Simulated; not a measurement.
All-electron atom: Cf LXXXIX in [Ne]. All-electron calculation, Dirac Kohn-Sham, relativistic LDA (MacDonald-Vosko exchange, VWN5 correlation), spin-unpolarised, spherical densities, finite nucleus; Fermi nuclear charge, rms radius 5.84 fm (estimated from 0.836 A^(1/3) + 0.57 fm). Program: a radial shooting solver on a logarithmic mesh with Libxc functionals.

Normalised radial functions P(r) = r R(r) (large component), r in bohr:

r	1s1/2	2s1/2	2p1/2
0.0008982	3.0754	1.3027	0.2494
0.0009887	3.2629	1.3788	0.2710
0.00108	3.4419	1.4509	0.2926
0.001188	3.6447	1.5318	0.3183
0.001308	3.8552	1.6148	0.3464
0.001429	4.0545	1.6925	0.3747
0.001572	4.2783	1.7783	0.4085
0.001731	4.5078	1.8647	0.4458
0.00189	4.7225	1.9439	0.4833
0.002081	4.9603	2.0292	0.5283
0.00229	5.2001	2.1125	0.5781
0.002501	5.4204	2.1858	0.6282
0.002753	5.6590	2.2613	0.6885
0.00303	5.8936	2.3303	0.7552
0.003309	6.1027	2.3862	0.8226
0.003642	6.3211	2.4371	0.9035
0.004009	6.5262	2.4750	0.9928
0.004378	6.6989	2.4959	1.0829
0.004819	6.8667	2.5008	1.1906
0.005305	7.0085	2.4839	1.3091
0.005793	7.1116	2.4462	1.4277
0.006377	7.1900	2.3776	1.5686
0.007019	7.2281	2.2765	1.7221
0.007665	7.2236	2.1522	1.8741
0.008437	7.1716	1.9790	2.0522
0.009287	7.0667	1.7634	2.2430
0.01014	6.9217	1.5264	2.4284
0.01116	6.7085	1.2234	2.6409
0.01229	6.4377	0.8735	2.8623
0.01342	6.1401	0.5123	3.0707
0.01477	5.7648	0.0769	3.3009
0.01626	5.3419	-0.3971	3.5295
0.01775	4.9190	-0.8591	3.7330
0.01954	4.4283	-1.3841	3.9425
0.02151	3.9181	-1.9185	4.1317
0.02349	3.4442	-2.4038	4.2804
0.02586	2.9333	-2.9118	4.4075
0.02846	2.4416	-3.3790	4.4895
0.03108	2.0187	-3.7542	4.5181
0.03421	1.5977	-4.0873	4.4917
0.03766	1.2269	-4.3239	4.4000
0.04113	0.9355	-4.4435	4.2561
0.04527	0.6721	-4.4593	4.0341
0.04983	0.4640	-4.3529	3.7484
0.05441	0.3179	-4.1519	3.4374
0.0599	0.2010	-3.8319	3.0559
0.06593	0.1206	-3.4265	2.6454
0.072	0.0717	-3.0024	2.2588
0.07925	0.0383	-2.5108	1.8433
0.08724	0.0191	-2.0194	1.4517
0.09526	0.0094	-1.5937	1.1269
0.1049	0.0040	-1.1780	0.8204
0.1154	0.0016	-0.8284	0.5697
0.126	0.0006	-0.5719	0.3896
0.1387	0.0002	-0.3607	0.2437
0.1527	0.0001	-0.2132	0.1432
0.1668	0.0000	-0.1237	0.0828
0.1836	0.0000	-0.0634	0.0423

1s1/2: eigenvalue -143741 eV, 0 radial nodes, <r> = 0.0125 bohr, 90 % of the charge inside 0.0232 bohr. 2s1/2: eigenvalue -34791 eV, 1 radial node at r = 0.0150 bohr, <r> = 0.0507 bohr, 90 % of the charge inside 0.0805 bohr. 2p1/2: eigenvalue -34129 eV, 0 radial nodes, <r> = 0.0406 bohr, 90 % of the charge inside 0.0692 bohr.

Timing: the calculation behind this needed 0.04 s of wall time on one thread (processor not recorded).
